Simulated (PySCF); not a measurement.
## Rn⁺: fine-structure interval

Rn⁺ [Xe] 4f14 5d10 6s2 6p5 [6p1/2^2 6p3/2^3, M_J = 3/2] → Rn⁺ [Xe] 4f14 5d10 6s2 6p5 [6p1/2^1 6p3/2^4, M_J = 1/2], as a difference of total energies. All numbers are calculated (PySCF 2.14, the two-component X2C-1e Hamiltonian, in x2c-TZVPall-2c with one added diffuse shell each of s, p, d, f type (12s12p10d4f, 126 functions)). Correlated levels: [Kr] 4d10 4f14 frozen; the 24 highest virtual spinors dropped. "Screened" scales the spin-orbit matrix elements by Boettger's factors to mimic the two-electron term; Breit and QED terms are absent.

| method | fine-structure interval (cm⁻¹) |
| --- | --- |
| GHF (screened spin-orbit) | 30966 |
| GMP2 (screened spin-orbit) | 30583 |
| GHF (bare spin-orbit) | 31794 |
